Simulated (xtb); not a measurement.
xtb input:

```bash
xtb mol.xyz --gfn 2 --sp --chrg 0 --uhf 5
```
mol.xyz:
```
2

W     -0.00000000    -0.00000000    -0.02294293
H      0.00000000     0.00000000     1.69777656
```

Task: What final total energy does it print?

Result: -2.79985 Eh (GFN2-xTB).
